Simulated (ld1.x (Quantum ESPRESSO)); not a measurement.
## Building the TM potential for Pa (PBEsol, fully relativistic).

Input for ld1.x (Quantum ESPRESSO) 7.5:

```
&input
   title='Pa', zed=91., rel=2, dft='PBESOL', iswitch=3,
   config='[Rn] 5f3 6d0 7s2 7p0', rel_dist='average',
   nld=7, rlderiv=4.05, eminld=-4.0, emaxld=5.0, deld=0.02
 /
 &inputp
   pseudotype=2, tm=.true., lloc=0,
   nlcc=.true., rcore=1.55,
   file_pseudopw='Pa.UPF', file_wfcaegen='ae.wfc', file_wfcncgen='nc.wfc', file_beta='beta', file_chi='chi'
 /
4
6P  2  1   6.00   0.00  2.05  2.05  0.0
6D  3  2   0.00   0.00  2.50  2.50  0.0
5F  4  3   3.00   0.00  1.90  1.90  0.0
7S  1  0   2.00   0.00  3.75  3.75  0.0
 &test
   configts(1)='5f3 6p6 6d0 7s2 7p0'
 /
```

Command:

```bash
ld1.x < Pa.in > Pa.out
```

The program printed (shortened: banner, matrices, multipoles, cross overlaps and the repeated all-electron block are left out):

```
Program LD1 v.7.5
 classical turning point too close to mesh           7           0          -1
 classical turning point too close to mesh           7           1           1
 classical turning point too close to mesh           7           1          -2
 state nlj           5           3   2.5000000000000000       not converged
 state nlj           5           3   3.5000000000000000       not converged
 state nlj           5           3   2.5000000000000000       not converged
 state nlj           5           3   3.5000000000000000       not converged
 state nlj           6           2   2.5000000000000000       not converged
 state nlj           7           1   1.5000000000000000       not converged
 classical turning point too close to mesh           6           2           2
 classical turning point too close to mesh           7           1           1
 classical turning point too close to mesh           5           3          -4
 classical turning point too close to mesh           5           3          -4
 classical turning point too close to mesh           5           3          -4
 classical turning point too close to mesh           5           3          -4
 classical turning point too close to mesh           5           3          -4
 classical turning point too close to mesh           5           3          -4
 state nlj           5           3   3.5000000000000000       not converged
 classical turning point too close to mesh           5           3          -4
 classical turning point too close to mesh           5           3          -4
 classical turning point too close to mesh           5           3          -4
 classical turning point too close to mesh           5           3          -4
 classical turning point too close to mesh           5           3          -4
 classical turning point too close to mesh           5           3          -4
 state nlj           5           3   3.5000000000000000       not converged
 state nlj           5           3   3.5000000000000000       not converged
 state nlj           5           3   3.5000000000000000       not converged
 state nlj           5           3   3.5000000000000000       not converged
 classical turning point too close to mesh           5           3          -4
 classical turning point too close to mesh           5           3          -4
 state nlj           5           3   3.5000000000000000       not converged
 state nlj           5           3   3.5000000000000000       not converged
 state nlj           5           3   3.5000000000000000       not converged
 classical turning point too close to mesh           5           3          -4
 classical turning point too close to mesh           5           3          -4
 state nlj           5           3   3.5000000000000000       not converged
 state nlj           5           3   3.5000000000000000       not converged
 state nlj           5           3   3.5000000000000000       not converged
 classical turning point too close to mesh           5           3          -4
 state nlj           5           3   3.5000000000000000       not converged
 classical turning point too close to mesh           5           3          -4
 state nlj           5           3   3.5000000000000000       not converged
 state nlj           5           3   3.5000000000000000       not converged
 classical turning point too close to mesh           5           3          -4
 classical turning point too close to mesh           5           3          -4
 state nlj           5           3   3.5000000000000000       not converged
 state nlj           5           3   3.5000000000000000       not converged
 classical turning point too close to mesh           5           3          -4
 state nlj           5           3   3.5000000000000000       not converged
 state nlj           5           3   3.5000000000000000       not converged
 classical turning point too close to mesh           5           3          -4
 classical turning point too close to mesh           5           3          -4
 state nlj           5           3   3.5000000000000000       not converged
 classical turning point too close to mesh           5           3          -4
 classical turning point too close to mesh           5           3          -4
     Message from routine scf:
     warning: convergence not achieved
     --------------------------- All-electron run ----------------------------

     Pa
     dirac relativistic calculation

     atomic number is 91.00
     dft =PBESOL   lsd =0 sic =0 latt =0  beta=0.20 tr2=1.0E-14
     Exchange-correlation= PBESOL
                           (   1   4  10   8   0   0   0)
     mesh =1291 r(mesh) = 100.90107 a.u. xmin = -7.00 dx = 0.01250
     1 Ry =  13.60569312 eV, c = 137.03599908

     n l j   nl                  e(Ry)          e(Ha)          e(eV)
     Spin orbit split results
     1 0 0.5 1S 1( 2.00)     -8287.3092     -4143.6546   -112754.5856
     2 0 0.5 2S 1( 2.00)     -1541.0559      -770.5279    -20967.1331
     2 1 0.5 2P 1( 2.00)     -1485.1926      -742.5963    -20207.0754
     2 1 1.5 2P 1( 4.00)     -1218.7043      -609.3521    -16581.3165
     3 0 0.5 3S 1( 2.00)      -387.2595      -193.6297     -5268.9337
     3 1 0.5 3P 1( 2.00)      -361.9449      -180.9724     -4924.5107
     3 1 1.5 3P 1( 4.00)      -300.7252      -150.3626     -4091.5748
     4 0 0.5 4S 1( 2.00)       -97.6938       -48.8469     -1329.1915
     4 1 0.5 4P 1( 2.00)       -86.3458       -43.1729     -1174.7939
     4 1 1.5 4P 1( 4.00)       -70.4703       -35.2352      -958.7975
     3 2 1.5 3D 1( 4.00)      -260.5900      -130.2950     -3545.5075
     3 2 2.5 3D 1( 6.00)      -248.1008      -124.0504     -3375.5834
     5 0 0.5 5S 1( 2.00)       -21.3078       -10.6539      -289.9078
     5 1 0.5 5P 1( 2.00)       -16.9502        -8.4751      -230.6188
     5 1 1.5 5P 1( 4.00)       -13.2524        -6.6262      -180.3082
     4 2 1.5 4D 1( 4.00)       -52.3807       -26.1903      -712.6756
     4 2 2.5 4D 1( 6.00)       -49.4538       -24.7269      -672.8532
     6 0 0.5 6S 1( 2.00)        -3.1899        -1.5950       -43.4015
     5 2 1.5 5D 1( 4.00)        -6.9019        -3.4510       -93.9052
     5 2 2.5 5D 1( 6.00)        -6.3593        -3.1797       -86.5232
     4 3 2.5 4F 1( 6.00)       -25.6939       -12.8470      -349.5835
     4 3 3.5 4F 1( 8.00)       -24.9395       -12.4697      -339.3188
     6 1 0.5 6P 1( 2.00)        -1.9658        -0.9829       -26.7463
     6 1 1.5 6P 1( 4.00)        -1.3878        -0.6939       -18.8814
     5 3 2.5 5F 1( 1.29)        -0.0449        -0.0225        -0.6115
     5 3 3.5 5F 1( 1.71)        -0.0004        -0.0002        -0.0059
     6 2 1.5 6D 1( 0.00)        -0.1531        -0.0766        -2.0833
     6 2 2.5 6D 1( 0.00)        -0.1250        -0.0625        -1.7007
     7 0 0.5 7S 1( 2.00)        -0.2880        -0.1440        -3.9190
     7 1 0.5 7P 1( 0.00)        -0.1096        -0.0548        -1.4917
     7 1 1.5 7P 1( 0.00)        -0.0725        -0.0362        -0.9858
     Averaged results
     1 0     1S 1( 2.00)     -8287.3092     -4143.6546   -112754.5856
     2 0     2S 1( 2.00)     -1541.0559      -770.5279    -20967.1331
     2 1     2P 1( 6.00)     -1307.5337      -653.7669    -17789.9028
     3 0     3S 1( 2.00)      -387.2595      -193.6297     -5268.9337
     3 1     3P 1( 6.00)      -321.1318      -160.5659     -4369.2201
     4 0     4S 1( 2.00)       -97.6938       -48.8469     -1329.1915
     4 1     4P 1( 6.00)       -75.7621       -37.8811     -1030.7963
     3 2     3D 1(10.00)      -253.0965      -126.5482     -3443.5530
     5 0     5S 1( 2.00)       -21.3078       -10.6539      -289.9078
     5 1     5P 1( 6.00)       -14.4850        -7.2425      -197.0784
     4 2     4D 1(10.00)       -50.6246       -25.3123      -688.7822
     6 0     6S 1( 2.00)        -3.1899        -1.5950       -43.4015
     5 2     5D 1(10.00)        -6.5764        -3.2882       -89.4760
     4 3     4F 1(14.00)       -25.2628       -12.6314      -343.7180
     6 1     6P 1( 6.00)        -1.5804        -0.7902       -21.5031
     5 3     5F 1( 3.00)        -0.0195        -0.0098        -0.2654
     6 2     6D 1( 0.00)        -0.1362        -0.0681        -1.8537
     7 0     7S 1( 2.00)        -0.2880        -0.1440        -3.9190
     7 1     7P 1( 0.00)        -0.0848        -0.0424        -1.1544

     final scf error:  1.6E-05 reached in 201 iterations

     Etot =  -54590.810733 Ry,  -27295.405366 Ha, -742745.818163 eV

     Ekin =   66594.537494 Ry,   33297.268747 Ha,  906064.840805 eV
     Encl = -140689.043116 Ry,  -70344.521558 Ha,-1914171.946398 eV
     Eh   =   20428.647250 Ry,   10214.323625 Ha,  277945.905406 eV
     Exc  =    -924.952361 Ry,    -462.476180 Ha,  -12584.617976 eV

     normalization and overlap integrals

     s(1S/1S) =  1.000000  <r> =   0.0139  <r2> =    0.0003  r(max) =   0.0082
     s(2S/2S) =  1.000000  <r> =   0.0575  <r2> =    0.0040  r(max) =   0.0492
     s(2P/2P) =  1.000000  <r> =   0.0466  <r2> =    0.0028  r(max) =   0.0360
     s(2P/2P) =  1.000000  <r> =   0.0567  <r2> =    0.0039  r(max) =   0.0440
     s(3S/3S) =  1.000000  <r> =   0.1496  <r2> =    0.0258  r(max) =   0.1390
     s(3P/3P) =  1.000000  <r> =   0.1406  <r2> =    0.0232  r(max) =   0.1289
     s(3P/3P) =  1.000000  <r> =   0.1588  <r2> =    0.0293  r(max) =   0.1461
     s(4S/4S) =  1.000000  <r> =   0.3257  <r2> =    0.1199  r(max) =   0.3093
     s(4P/4P) =  1.000000  <r> =   0.3243  <r2> =    0.1198  r(max) =   0.3055
     s(4P/4P) =  1.000000  <r> =   0.3606  <r2> =    0.1478  r(max) =   0.3419
     s(3D/3D) =  1.000000  <r> =   0.1370  <r2> =    0.0220  r(max) =   0.1138
     s(3D/3D) =  1.000000  <r> =   0.1424  <r2> =    0.0237  r(max) =   0.1181
     s(5S/5S) =  1.000000  <r> =   0.6827  <r2> =    0.5212  r(max) =   0.6467
     s(5P/5P) =  1.000000  <r> =   0.7118  <r2> =    0.5692  r(max) =   0.6631
     s(5P/5P) =  1.000000  <r> =   0.7917  <r2> =    0.7037  r(max) =   0.7420
     s(4D/4D) =  1.000000  <r> =   0.3580  <r2> =    0.1477  r(max) =   0.3293
     s(4D/4D) =  1.000000  <r> =   0.3689  <r2> =    0.1567  r(max) =   0.3376
     s(6S/6S) =  1.000000  <r> =   1.5244  <r2> =    2.5979  r(max) =   1.3863
     s(5D/5D) =  1.000000  <r> =   0.8936  <r2> =    0.9079  r(max) =   0.7998
     s(5D/5D) =  1.000000  <r> =   0.9226  <r2> =    0.9679  r(max) =   0.8304
     s(4F/4F) =  1.000000  <r> =   0.3597  <r2> =    0.1519  r(max) =   0.2906
     s(4F/4F) =  1.000000  <r> =   0.3652  <r2> =    0.1564  r(max) =   0.2942
     s(6P/6P) =  1.000000  <r> =   1.7182  <r2> =    3.3247  r(max) =   1.5321
     s(6P/6P) =  1.000000  <r> =   1.9699  <r2> =    4.3818  r(max) =   1.7361
     s(5F/5F) =  1.000000  <r> =   1.7897  <r2> =    4.5069  r(max) =   1.1209
     s(5F/5F) =  1.000000  <r> =   1.9920  <r2> =    6.3351  r(max) =   1.1493
     s(6D/6D) =  1.000000  <r> =   3.4702  <r2> =   14.5579  r(max) =   2.5260
     s(6D/6D) =  1.000000  <r> =   3.7256  <r2> =   16.8575  r(max) =   2.6555
     s(7S/7S) =  1.000000  <r> =   4.2597  <r2> =   20.5083  r(max) =   3.6753
     s(7P/7P) =  1.000000  <r> =   5.6628  <r2> =   36.8443  r(max) =   4.6606
     s(7P/7P) =  1.000000  <r> =   6.6443  <r2> =   50.9915  r(max) =   5.4148

     ------------------------ End of All-electron run ------------------------

     --------------------- Generating NC pseudopotential ---------------------

      Generating local pot.: lloc=0, matching radius rcloc =   3.7500

      Computing core charge for nlcc:

       r > 1.55 : true rho core
       r < 1.55 : rho core = a sin(br)/r    a=   5.26  b=   1.72

      Integrated core pseudo-charge :   6.36

     Fully relativistic calculation: |psi|^2

     Wfc 6P LC norm =  0.99978839 SC norm =  0.00021160 missing  0.00000001

     Wfc 6P LC norm =  0.99983884 SC norm =  0.00016105 missing  0.00000012

     Wfc 6D LC norm =  0.99994820 SC norm =  0.00005177 missing  0.00000003

     Wfc 6D LC norm =  0.99995535 SC norm =  0.00004207 missing  0.00000257

     Wfc 5F LC norm =  0.99976761 SC norm =  0.00023238 missing  0.00000001

     Wfc 5F LC norm =  0.99978801 SC norm =  0.00021123 missing  0.00000075

      Wfc   6P  rcut= 2.042  Using Troullier-Martins method

      Wfc   6P  rcut= 2.042  Using Troullier-Martins method

      Wfc   6D  rcut= 2.495  Using Troullier-Martins method

      Wfc   6D  rcut= 2.495  Using Troullier-Martins method

      Wfc   5F  rcut= 1.895  Using Troullier-Martins method

      Wfc   5F  rcut= 1.895  Using Troullier-Martins method

     ------------------- End of pseudopotential generation -------------------

 classical turning point too close to mesh           7           0          -1
 classical turning point too close to mesh           7           1           1
 classical turning point too close to mesh           7           1          -2
 state nlj           5           3   2.5000000000000000       not converged
 state nlj           5           3   3.5000000000000000       not converged
 state nlj           5           3   2.5000000000000000       not converged
 state nlj           5           3   3.5000000000000000       not converged
 state nlj           6           2   2.5000000000000000       not converged
 state nlj           7           1   1.5000000000000000       not converged
 classical turning point too close to mesh           6           2           2
 classical turning point too close to mesh           7           1           1
 classical turning point too close to mesh           5           3          -4
 classical turning point too close to mesh           5           3          -4
 classical turning point too close to mesh           5           3          -4
 classical turning point too close to mesh           5           3          -4
 classical turning point too close to mesh           5           3          -4
 classical turning point too close to mesh           5           3          -4
 state nlj           5           3   3.5000000000000000       not converged
 classical turning point too close to mesh           5           3          -4
 classical turning point too close to mesh           5           3          -4
 classical turning point too close to mesh           5           3          -4
 classical turning point too close to mesh           5           3          -4
 classical turning point too close to mesh           5           3          -4
 classical turning point too close to mesh           5           3          -4
 state nlj           5           3   3.5000000000000000       not converged
 state nlj           5           3   3.5000000000000000       not converged
 state nlj           5           3   3.5000000000000000       not converged
 state nlj           5           3   3.5000000000000000       not converged
 classical turning point too close to mesh           5           3          -4
 classical turning point too close to mesh           5           3          -4
 state nlj           5           3   3.5000000000000000       not converged
 state nlj           5           3   3.5000000000000000       not converged
 state nlj           5           3   3.5000000000000000       not converged
 classical turning point too close to mesh           5           3          -4
 classical turning point too close to mesh           5           3          -4
 state nlj           5           3   3.5000000000000000       not converged
 state nlj           5           3   3.5000000000000000       not converged
 state nlj           5           3   3.5000000000000000       not converged
 classical turning point too close to mesh           5           3          -4
 state nlj           5           3   3.5000000000000000       not converged
 classical turning point too close to mesh           5           3          -4
 state nlj           5           3   3.5000000000000000       not converged
 state nlj           5           3   3.5000000000000000       not converged
 classical turning point too close to mesh           5           3          -4
 classical turning point too close to mesh           5           3          -4
 state nlj           5           3   3.5000000000000000       not converged
 state nlj           5           3   3.5000000000000000       not converged
 classical turning point too close to mesh           5           3          -4
 state nlj           5           3   3.5000000000000000       not converged
 state nlj           5           3   3.5000000000000000       not converged
 classical turning point too close to mesh           5           3          -4
 classical turning point too close to mesh           5           3          -4
 state nlj           5           3   3.5000000000000000       not converged
 classical turning point too close to mesh           5           3          -4
 classical turning point too close to mesh           5           3          -4
     Message from routine scf:
     warning: convergence not achieved
     Computing logarithmic derivative in   4.03663
     Computing logarithmic derivative in   4.03663
     Computing the partial wave expansion
       no projector for channel:   0
     R is outside the sphere for l=    1 j= 0.50
     R is outside the sphere for l=    1 j= 1.50
     R is outside the sphere for l=    2 j= 1.50
     R is outside the sphere for l=    2 j= 2.50
     R is outside the sphere for l=    3 j= 2.50
     R is outside the sphere for l=    3 j= 3.50

     ---------------------- Testing the pseudopotential ----------------------

     Pa
     dirac relativistic calculation

     atomic number is 91.00   valence charge is 11.00
     dft =PBESOL   lsd =0 sic =0 latt =0  beta=0.20 tr2=1.0E-14
     mesh =1291 r(mesh) = 100.90107 xmin = -7.00 dx = 0.01250

     n l  j  nl             e AE (Ry)       e PS (Ry)    De AE-PS (Ry)
     4 3 2.5 5F   1( 1.29)       -0.04494       -0.04492       -0.00002
     4 3 3.5 5F   1( 1.71)       -0.00044       -0.00044        0.00000
     2 1 0.5 6P   1( 2.00)       -1.96582       -1.96582        0.00000
     2 1 1.5 6P   1( 4.00)       -1.38776       -1.38777        0.00001
     3 2 1.5 6D   1( 0.00)       -0.15312       -0.15311       -0.00001
     3 2 2.5 6D   1( 0.00)       -0.12500       -0.12500        0.00000
     1 0 0.5 7S   1( 2.00)       -0.28804       -0.28804        0.00000
     3 1 0.5 7P   1( 0.00)       -0.10964       -0.08123       -0.02841  !
     3 1 1.5 7P   1( 0.00)       -0.07245       -0.06101       -0.01144  !

     eps = 7.1E-15  iter = 16

     Etot =  -54590.810733 Ry,  -27295.405366 Ha, -742745.818163 eV
     Etotps =   -64.428384 Ry,     -32.214192 Ha,    -876.592816 eV

     Ekin =      34.736173 Ry,      17.368086 Ha,     472.609704 eV
     Encl =     -81.916323 Ry,     -40.958161 Ha,   -1114.528347 eV
     Ehrt =      49.019193 Ry,      24.509597 Ha,     666.940100 eV
     Ecxc =     -17.406240 Ry,      -8.703120 Ha,    -236.823954 eV
     (Ecc =      -6.847712 Ry,      -3.423856 Ha,     -93.167865 eV)
     Epseu=     -48.861187 Ry,     -24.430594 Ha,    -664.790319 eV

     ---------------------- End of pseudopotential test ----------------------
```

Generation and configuration tests took about 5.6 s on one core of a shared server CPU.
